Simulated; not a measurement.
The multiplicity was assumed; other spin states weren't computed.

Method: PBE-D3(BJ)/def2-SVP. No frequencies were computed at this level.

Input:
```yaml
crystal:
  periodic: [false, false, false]
  atoms:
    - { symbol: Zn, position_ang: [0.000135, -0.000197, -0.00212] }
    - { symbol: N, position_ang: [1.968265, -0.00038, -0.001202] }
    - { symbol: N, position_ang: [2.361542, 2.360603, 0.000022] }
    - { symbol: C, position_ang: [2.750999, 1.11047, 0.000045] }
    - { symbol: C, position_ang: [2.750462, -1.111581, -0.000759] }
    - { symbol: C, position_ang: [4.145376, 0.703875, 0.001489] }
    - { symbol: C, position_ang: [4.14506, -0.705633, 0.000928] }
    - { symbol: C, position_ang: [5.336014, 1.416596, 0.003513] }
    - { symbol: C, position_ang: [5.335326, -1.418963, 0.002224] }
    - { symbol: C, position_ang: [6.531218, 0.69823, 0.004905] }
    - { symbol: C, position_ang: [6.53088, -0.701177, 0.004234] }
    - { symbol: F, position_ang: [5.362238, 2.74225, 0.004242] }
    - { symbol: F, position_ang: [5.360866, -2.74462, 0.001689] }
    - { symbol: F, position_ang: [7.697295, 1.343101, 0.006966] }
    - { symbol: F, position_ang: [7.696674, -1.346574, 0.005638] }
    - { symbol: N, position_ang: [0.000354, 1.968343, -0.000607] }
    - { symbol: N, position_ang: [-2.36064, 2.361684, -0.000133] }
    - { symbol: C, position_ang: [-1.110484, 2.751032, -0.000409] }
    - { symbol: C, position_ang: [1.111555, 2.750482, -0.00049] }
    - { symbol: C, position_ang: [-0.703871, 4.145463, -0.000421] }
    - { symbol: C, position_ang: [0.705645, 4.145108, -0.000534] }
    - { symbol: C, position_ang: [-1.41652, 5.336117, -0.000446] }
    - { symbol: C, position_ang: [1.419023, 5.335343, -0.000784] }
    - { symbol: C, position_ang: [-0.698119, 6.531343, -0.000679] }
    - { symbol: C, position_ang: [0.701284, 6.53094, -0.000886] }
    - { symbol: F, position_ang: [-2.742193, 5.362505, -0.000303] }
    - { symbol: F, position_ang: [2.744686, 5.360854, -0.001067] }
    - { symbol: F, position_ang: [-1.34292, 7.697438, -0.000746] }
    - { symbol: F, position_ang: [1.346748, 7.696705, -0.001244] }
    - { symbol: N, position_ang: [-1.968348, 0.000541, -0.002275] }
    - { symbol: N, position_ang: [-2.36163, -2.360501, -0.003601] }
    - { symbol: C, position_ang: [-2.750975, -1.110351, -0.003165] }
    - { symbol: C, position_ang: [-2.750573, 1.111685, -0.000812] }
    - { symbol: C, position_ang: [-4.145412, -0.703838, -0.002472] }
    - { symbol: C, position_ang: [-4.145163, 0.705677, -0.000542] }
    - { symbol: C, position_ang: [-5.335958, -1.416699, -0.00309] }
    - { symbol: C, position_ang: [-5.335506, 1.41887, 0.001439] }
    - { symbol: C, position_ang: [-6.531259, -0.698466, -0.001292] }
    - { symbol: C, position_ang: [-6.53101, 0.700938, 0.001138] }
    - { symbol: F, position_ang: [-5.362047, -2.742359, -0.005372] }
    - { symbol: F, position_ang: [-5.361328, 2.744521, 0.003754] }
    - { symbol: F, position_ang: [-7.697309, -1.343394, -0.001761] }
    - { symbol: F, position_ang: [-7.696824, 1.346291, 0.003175] }
    - { symbol: N, position_ang: [-0.000476, -1.96825, -0.003016] }
    - { symbol: N, position_ang: [2.360537, -2.361565, -0.001197] }
    - { symbol: C, position_ang: [1.110388, -2.750944, -0.002041] }
    - { symbol: C, position_ang: [-1.111657, -2.750478, -0.003124] }
    - { symbol: C, position_ang: [0.703822, -4.145332, -0.001429] }
    - { symbol: C, position_ang: [-0.70569, -4.145059, -0.002081] }
    - { symbol: C, position_ang: [1.416643, -5.335918, 0.000145] }
    - { symbol: C, position_ang: [-1.41894, -5.33537, -0.001043] }
    - { symbol: C, position_ang: [0.698317, -6.531151, 0.001222] }
    - { symbol: C, position_ang: [-0.701093, -6.530895, 0.000667] }
    - { symbol: F, position_ang: [2.742287, -5.362034, 0.000792] }
    - { symbol: F, position_ang: [-2.744603, -5.361027, -0.001446] }
    - { symbol: F, position_ang: [1.34322, -7.697231, 0.002939] }
    - { symbol: F, position_ang: [-1.34641, -7.69672, 0.001922] }
basis:
  gaussian: { orbitals: def2-svp }
hamiltonian:
  xc: pbe
  dispersion: d3bj
relax:
  max_steps: 150
  f_tol: 0.02
scf:
  lower_state_search: light
```

Output:

```
Functional definition: PBE
9158 factors; their error is unknown
mean field evaluation 1: about -136710.1255 eV, gradient 2.4e2 eV
mean field evaluation 2: about -136246.7282 eV, gradient 4.4e2 eV
mean field evaluation 4: about -136787.1205 eV, gradient 1.2e2 eV
mean field evaluation 8: about -136820.6496 eV, gradient 7.0e0 eV
mean field evaluation 16: about -136820.7070 eV, gradient 1.1e-1 eV
mean field evaluation 32: about -136820.0124 eV, gradient 2.4e-5 eV
mean field -136820.01237101 eV, -5028.0427146994 hartree, gradient 2.5e-5 eV, S^2 0.000000; 2 other end points of the search recorded, 0 dependent functions left out
reference -136820.01243399 eV, -5028.0427170138 hartree; 211, 211 occupied and 604, 604 virtual orbitals, 9158 factors
relax step   1: F+E_penalty+E_count = -136822.73151681 eV  Δ(F+E_penalty+E_count) = +0.000e0 eV  max|allowed force component| = 7.303e-1 eV/Å  Δτ_max = 0.0000 Å  (115 SCF iters, accepted)
these checks for a lower state are left out or cut short: starts, cluster_reference, orbital_swaps, neighbouring_geometries, increment
9158 factors; their error is unknown
mean field -136820.39988165 eV, -5028.0569554529 hartree, gradient 2.2e-5 eV, S^2 0.000000; 0 other end points of the search recorded, 0 dependent functions left out
reference -136820.39994513 eV, -5028.0569577855 hartree; 211, 211 occupied and 604, 604 virtual orbitals, 9158 factors
relax step   2: F+E_penalty+E_count = -136823.11218518 eV  Δ(F+E_penalty+E_count) = -3.807e-1 eV  max|allowed force component| = 2.221e-1 eV/Å  Δτ_max = 0.0604 Å  (39 SCF iters, accepted)
these checks for a lower state are left out or cut short: starts, cluster_reference, orbital_swaps, neighbouring_geometries, increment
9158 factors; their error is unknown
mean field -136820.44328150 eV, -5028.0585503677 hartree, gradient 2.0e-5 eV, S^2 0.000000; 0 other end points of the search recorded, 0 dependent functions left out
reference -136820.44334522 eV, -5028.0585527094 hartree; 211, 211 occupied and 604, 604 virtual orbitals, 9158 factors
relax step   3: F+E_penalty+E_count = -136823.15107086 eV  Δ(F+E_penalty+E_count) = -3.889e-2 eV  max|allowed force component| = 3.920e-2 eV/Å  Δτ_max = 0.0277 Å  (40 SCF iters, accepted)
these checks for a lower state are left out or cut short: starts, cluster_reference, orbital_swaps, neighbouring_geometries, increment
9158 factors; their error is unknown
mean field evaluation 64: about -136820.4415 eV, gradient 1.0e0 eV
mean field -136820.44383771 eV, -5028.0585708083 hartree, gradient 2.4e-5 eV, S^2 0.000000; 0 other end points of the search recorded, 0 dependent functions left out
reference -136820.44390145 eV, -5028.0585731506 hartree; 211, 211 occupied and 604, 604 virtual orbitals, 9158 factors
relax step   4: F+E_penalty+E_count = -136823.15149082 eV  Δ(F+E_penalty+E_count) = -4.200e-4 eV  max|allowed force component| = 7.251e-3 eV/Å  Δτ_max = 0.0032 Å  (40 SCF iters, accepted)
9158 factors; their error is unknown
mean field evaluation 96: about -136820.4438 eV, gradient 2.7e-2 eV
mean field -136820.44383771 eV, -5028.0585708083 hartree, gradient 2.2e-5 eV, S^2 0.000000; 3 other end points of the search recorded, 0 dependent functions left out
reference -136820.44390145 eV, -5028.0585731507 hartree; 211, 211 occupied and 604, 604 virtual orbitals, 9158 factors
Total energy: -136823.15155456 eV, -5028.1580775669 hartree
Atom 0 at    -0.000005     0.000011    -0.001391 Å, force     0.000010    -0.000024     0.000038 eV/Å
Atom 1 at     2.010366    -0.000422    -0.000553 Å, force    -0.006826     0.000020     0.000015 eV/Å
Atom 2 at     2.400582     2.399547     0.000272 Å, force    -0.002884    -0.002900    -0.000031 eV/Å
Atom 3 at     2.798694     1.129278     0.000314 Å, force     0.007212    -0.003434     0.000123 eV/Å
Atom 4 at     2.798193    -1.130469    -0.000073 Å, force     0.007209     0.003364     0.000024 eV/Å
Atom 5 at     4.203817     0.711519     0.001456 Å, force    -0.001410     0.002603    -0.000069 eV/Å
Atom 6 at     4.203499    -0.713334     0.001187 Å, force    -0.001261    -0.002616     0.000040 eV/Å
Atom 7 at     5.406082     1.429544     0.002904 Å, force     0.001410    -0.001931    -0.000010 eV/Å
Atom 8 at     5.405447    -1.431893     0.002322 Å, force     0.001390     0.001966     0.000087 eV/Å
Atom 9 at     6.614208     0.705191     0.004099 Å, force    -0.004675     0.002991    -0.000065 eV/Å
Atom 10 at     6.613896    -0.708078     0.003803 Å, force    -0.004731    -0.002996    -0.000060 eV/Å
Atom 11 at     5.451309     2.759262     0.003266 Å, force     0.001932    -0.000598    -0.000034 eV/Å
Atom 12 at     5.450082    -2.761631     0.002149 Å, force     0.001938     0.000572    -0.000023 eV/Å
Atom 13 at     7.780928     1.349893     0.005554 Å, force     0.002651     0.001747    -0.000052 eV/Å
Atom 14 at     7.780330    -1.353298     0.004983 Å, force     0.002631    -0.001738    -0.000036 eV/Å
Atom 15 at     0.000441     2.010377    -0.000482 Å, force    -0.000054    -0.006793    -0.000039 eV/Å
Atom 16 at    -2.399533     2.400582    -0.000670 Å, force     0.002856    -0.002906    -0.000114 eV/Å
Atom 17 at    -1.129264     2.798699    -0.000561 Å, force     0.003422     0.007251    -0.000013 eV/Å
Atom 18 at     1.130486     2.798210    -0.000196 Å, force    -0.003416     0.007226    -0.000028 eV/Å
Atom 19 at    -0.711511     4.203826    -0.000443 Å, force    -0.002625    -0.001316    -0.000056 eV/Å
Atom 20 at     0.713344     4.203515    -0.000279 Å, force     0.002583    -0.001320     0.000025 eV/Å
Atom 21 at    -1.429535     5.406094    -0.000553 Å, force     0.001973     0.001384    -0.000002 eV/Å
Atom 22 at     1.431903     5.405464    -0.000276 Å, force    -0.001996     0.001423     0.000090 eV/Å
Atom 23 at    -0.705181     6.614221    -0.000560 Å, force    -0.003044    -0.004628    -0.000014 eV/Å
Atom 24 at     0.708087     6.613913    -0.000441 Å, force     0.003040    -0.004746     0.000020 eV/Å
Atom 25 at    -2.759253     5.451332    -0.000680 Å, force     0.000601     0.001881    -0.000032 eV/Å
Atom 26 at     2.761640     5.450104    -0.000160 Å, force    -0.000552     0.001908     0.000006 eV/Å
Atom 27 at    -1.349883     7.780943    -0.000708 Å, force    -0.001748     0.002617     0.000022 eV/Å
Atom 28 at     1.353306     7.780349    -0.000494 Å, force     0.001718     0.002610     0.000040 eV/Å
Atom 29 at    -2.010374     0.000440    -0.001703 Å, force     0.006824    -0.000004    -0.000024 eV/Å
Atom 30 at    -2.400588    -2.399532    -0.002348 Å, force     0.002889     0.002889     0.000055 eV/Å
Atom 31 at    -2.798698    -1.129262    -0.002075 Å, force    -0.007211     0.003423    -0.000090 eV/Å
Atom 32 at    -2.798204     1.130487    -0.001092 Å, force    -0.007235    -0.003356     0.000244 eV/Å
Atom 33 at    -4.203822    -0.711510    -0.001773 Å, force     0.001310    -0.002599     0.000157 eV/Å
Atom 34 at    -4.203512     0.713345    -0.000983 Å, force     0.001308     0.002631    -0.000225 eV/Å
Atom 35 at    -5.406082    -1.429546    -0.001877 Å, force    -0.001416     0.002008     0.000132 eV/Å
Atom 36 at    -5.405468     1.431891    -0.000144 Å, force    -0.001390    -0.001938    -0.000004 eV/Å
Atom 37 at    -6.614217    -0.705205    -0.001058 Å, force     0.004738    -0.003033    -0.000060 eV/Å
Atom 38 at    -6.613909     0.708063    -0.000160 Å, force     0.004652     0.003008    -0.000058 eV/Å
Atom 39 at    -5.451299    -2.759263    -0.002666 Å, force    -0.001917     0.000552     0.000061 eV/Å
Atom 40 at    -5.450127     2.761628     0.000752 Å, force    -0.001883    -0.000620    -0.000134 eV/Å
Atom 41 at    -7.780934    -1.349916    -0.001089 Å, force    -0.002593    -0.001711     0.000003 eV/Å
Atom 42 at    -7.780350     1.353273     0.000676 Å, force    -0.002651     0.001763    -0.000058 eV/Å
Atom 43 at    -0.000450    -2.010359    -0.001838 Å, force     0.000049     0.006780     0.000040 eV/Å
Atom 44 at     2.399522    -2.400563    -0.000414 Å, force    -0.002847     0.002850     0.000066 eV/Å
Atom 45 at     1.129255    -2.798679    -0.001122 Å, force    -0.003409    -0.007197     0.000038 eV/Å
Atom 46 at    -1.130493    -2.798196    -0.002078 Å, force     0.003413    -0.007167     0.000268 eV/Å
Atom 47 at     0.711506    -4.203805    -0.000936 Å, force     0.002635     0.001306     0.000024 eV/Å
Atom 48 at    -0.713347    -4.203501    -0.001558 Å, force    -0.002625     0.001365    -0.000125 eV/Å
Atom 49 at     1.429541    -5.406065     0.000069 Å, force    -0.001967    -0.001398     0.000152 eV/Å
Atom 50 at    -1.431897    -5.405452    -0.001210 Å, force     0.001936    -0.001418     0.000120 eV/Å
Atom 51 at     0.705197    -6.614198     0.000515 Å, force     0.003001     0.004741    -0.000104 eV/Å
Atom 52 at    -0.708072    -6.613895    -0.000129 Å, force    -0.003004     0.004688    -0.000084 eV/Å
Atom 53 at     2.759258    -5.451280     0.000759 Å, force    -0.000578    -0.001942    -0.000064 eV/Å
Atom 54 at    -2.761635    -5.450099    -0.001738 Å, force     0.000615    -0.001931    -0.000014 eV/Å
Atom 55 at     1.349906    -7.780914     0.001587 Å, force     0.001755    -0.002661    -0.000092 eV/Å
Atom 56 at    -1.353282    -7.780335     0.000342 Å, force    -0.001753    -0.002648    -0.000074 eV/Å
Dipole moment:     0.000011    -0.000012    -0.000286 e Å
```

Cost: roughly 30 core-minutes.
